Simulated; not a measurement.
Rf-, 105 electrons, occupied as [Rn] 5f14 6d3 7s2. All-electron calculation, scalar-relativistic Kohn-Sham, LDA (Slater exchange, VWN5 correlation), spin-unpolarised, spherical densities, finite nucleus; Fermi nuclear charge, rms radius 5.95 fm (estimated from 0.836 A^(1/3) + 0.57 fm); hard spherical wall at 10 bohr. Program: a radial shooting solver on a logarithmic mesh with Libxc functionals.

Radial electron density D(r) = 4 pi r^2 rho(r):

| r (bohr) | D(r) (e/bohr) |
|---|---|
| 0.000776 | 32.49 |
| 0.001069 | 46.63 |
| 0.00146 | 64.67 |
| 0.001994 | 86.83 |
| 0.002747 | 112.3 |
| 0.003752 | 136.2 |
| 0.005167 | 153.4 |
| 0.007059 | 157.1 |
| 0.009721 | 146.8 |
| 0.01328 | 135.5 |
| 0.01814 | 145.3 |
| 0.02499 | 183.8 |
| 0.03414 | 212.2 |
| 0.04701 | 190.8 |
| 0.06422 | 168.6 |
| 0.08844 | 201.6 |
| 0.1208 | 191.6 |
| 0.1651 | 138.8 |
| 0.2273 | 157.3 |
| 0.3105 | 121.0 |
| 0.4277 | 61.73 |
| 0.5843 | 59.21 |
| 0.8046 | 40.78 |
| 1.099 | 22.27 |
| 1.502 | 10.81 |
| 2.068 | 4.046 |
| 2.825 | 1.834 |
| 3.891 | 0.9930 |
| 5.315 | 0.4423 |
| 7.32 | 0.1195 |

D(r) has 5 maxima, at r = 0.00652, 0.0352, 0.101, 0.240, 0.548 bohr, and minima at 0.0140, 0.0622, 0.173, 0.478 bohr, inside which lie 1.80, 10.65, 30.26, 63.28 electrons.

The run behind this took 0.27 s of wall time on one thread (processor not recorded).
